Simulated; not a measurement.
Results of a calculation; reference values are marked as such.
Question: Coulomb parameter of the 5f shell of the americium ion Am2+ in the model configuration [Rn] 5f5 6d2, as a second difference U = [E(n + 0.5) + E(n - 0.5) - 2 E(n)] / (0.5)^2 with all orbitals relaxed. "Bare": the charge of the atom changes with n. "Screened": the 6d shell takes up the change at fixed total charge, which measures U(5f,5f) + U(6d,6d) - 2 U(5f,6d). Code: a radial shooting solver on a logarithmic mesh with Libxc functionals. Model: scalar-relativistic Kohn-Sham, PBE, spin-unpolarised, spherical densities, point nucleus. Estimate both.

Answer: U(bare) = 13.452 eV, U(screened by 6d) = 2.675 eV, against the Slater integral F0(5f,5f) = 20.416 eV with frozen orbitals.

Timing: 5 timed runs behind this took 0.16 to 0.17 s of wall time each (median 0.16 s), on one thread (processor not recorded).
